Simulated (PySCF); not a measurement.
# Orbital energies and ionisation energy

C2H7GeNS2.
Cartesian coordinates in Å at the PBE0-D3(BJ)/def2-SVP level; atoms count from 1:
```
atom  x, y, z in Å
N1     2.6420    0.5305   -0.0247
Ge2    1.1769   -0.2273    0.7452
S3    -0.0733   -1.6878   -0.4088
C4    -1.3658   -0.4743   -0.8579
C5    -1.7441    0.4131    0.3114
S6    -0.3311    1.3968    0.9261
H7     2.4753    0.9808   -0.9205
H8     3.4671   -0.0599   -0.0849
H9     1.6729   -0.8968    2.0361
H10   -2.2350   -1.0694   -1.1787
H11   -1.0301    0.1325   -1.7128
H12   -2.1621   -0.1870    1.1337
H13   -2.5015    1.1498    0.0003
```

Level: CAM-B3LYP/def2-SVPD (PySCF). Frontier orbitals with their largest atomic shares (Löwdin; up to four atoms above 4 %):

| orbital | ε (eV) | main atoms |
| --- | --- | --- |
| HOMO−3 | -10.01 | S6 42 %, N1 18 %, Ge2 13 %, S3 10 % |
| HOMO−2 | -9.00 | N1 33 %, S3 32 %, Ge2 12 %, S6 9 % |
| HOMO−1 | -8.40 | S6 59 %, S3 9 %, C5 9 %, Ge2 8 % |
| HOMO | -8.20 | ? |
| LUMO | 0.53 | S3 32 %, S6 28 %, Ge2 15 %, C4 6 % |
| LUMO+1 | 0.91 | S3 25 %, Ge2 24 %, H8 11 %, N1 10 % |
| LUMO+2 | 1.26 | Ge2 23 %, H9 17 %, S3 16 %, S6 13 % |

**Question.** What vertical ionisation energy does ΔSCF give, and how far is −ε(HOMO) from it?

**Answer.** ΔSCF: 8.92 eV (860 kJ/mol; threshold wavelength 139 nm); ⟨S²⟩ of the doublet left behind is 0.757, against 0.75 for a pure doublet. −ε(HOMO) is 8.20 eV, 0.72 eV below it. In exact Kohn–Sham theory the two would be equal; CAM-B3LYP (range-separated hybrid) falls short of its own ΔSCF value by 8 %.

**Question.** On which atoms does the HOMO lie?

**Answer.** S3 (sulfur bonded to C and Ge) 58 %, S6 (sulfur bonded to C and Ge) 13 %, C4 (sp3 carbon bound to sulfur) 9 %, N1 (nitrogen bonded to Ge and 2 H) 7 %, so more than half of it is on one atom. The HOMO−1 lies 0.20 eV lower.

**Question.** With α = 100.8 au, estimate the like-pair dispersion coefficient by London's formula C6 = (3/4)α²I.

**Answer.** I = 0.3277 Eh, so C6 ≈ 2500 au, a rough estimate.

**Question.** How many of the 10 lowest singlet excitations (vertical TDDFT, same level) lie below the ionisation energy?

**Answer.** All 10; they run from 5.26 to 6.93 eV.

Isolated species at its PBE0-D3(BJ)/def2-SVP geometry (one conformer only). The calculation is non-relativistic, for germanium too.

The run behind these numbers computed excited states and ΔSCF ions as well. On an Arm Neoverse N1 with one thread, on a shared host, this took 5.6 min wall.
